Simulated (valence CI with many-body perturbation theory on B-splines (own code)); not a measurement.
Values are calculated unless marked as measured or tabulated.
## Cm LXXXIII: what the settings do

Level of theory: relativistic CI+MBPT: four valence electrons over a frozen Dirac-Fock core [Ne], radial functions for each j: 6 s, 6 p, 5 d, 3 f, 1 g, with the one-electron correlation potential Σ1, the two-electron term Σ2, the three-electron term Σ3, Breit, model QED; selected CI, second order for the rest, scaled by the run's own slope (own B-spline code, finite nucleus).

The last digits are not significant, and no measured levels were compared; by estimate large intervals hold to a few tenths of a per cent, small ones and those within an open d or f shell to about a per cent.

The reference run has the lowest level (3s^2 3p1/2^2) J=0 and an ionisation energy of 12743.9 eV. Its largest variational space holds 10000 state functions.

Levels are named by their leading jj configuration (3d3/2^4 stands for four electrons in 3d with j = 3/2), which in mixed levels can hold well under half, so a name can repeat and another be missing.

Changed runs:
A. Breit term on → off; QED terms on → off
B. box radius (bohr) 1.0155 → 1.46; natural orbitals for correlation on → off
C. scale of Σ1 1 → 0; scale of Σ2 1 → 0; three-electron term on → off; Breit term on → off; QED terms on → off
D. logarithmic knot step 0.27 → 0.8 (bad on purpose)

Excitation energies of the reference run in cm⁻¹, and shifts in cm⁻¹:

```csv
Level,Reference,A,B,C,D
(3s^2 3p1/2 3p3/2) J=1,10352100,+116460,-1910,+110641,+553
(3s^2 3p1/2 3p3/2) J=2,10448000,+126164,-1538,+120773,+550
(3s 3p1/2^2 3p3/2) J=2,12482100,+127603,-2106,+125314,-887
(3s 3p1/2^2 3p3/2) J=1,12737700,+126992,-1436,+126836,-500
(3s^2 3p1/2 3d3/2) J=2,12822800,+158759,-1661,+158877,+584
(3s^2 3p1/2 3d3/2) J=1,13400900,+141656,-203,+149466,+184
(3s 3p1/2^2 3d3/2) J=1,15007200,+148450,-1708,+153042,-867
(3s 3p1/2^2 3d3/2) J=2,15095800,+155999,-1448,+161141,-870
(3s^2 3p1/2 3d5/2) J=2,15228000,+187927,-1770,+188775,+579
(3s^2 3p1/2 3d5/2) J=3,15255400,+203459,-1248,+203525,+594
(3s 3p1/2^2 3d5/2) J=3,17361600,+201001,-1903,+205557,-885
(3s 3p1/2^2 3d5/2) J=2,17525500,+194306,-1007,+199604,-890
Ionisation energy (eV),12743.9,+30.0,-0.8,+28.5,+0.069
```

Time and hardware: 5 timed runs behind this needed 17 to 21 s of wall time each (median 19 s), on one thread of Arm Neoverse N1. The hosts were shared with other jobs, which can slow a run.
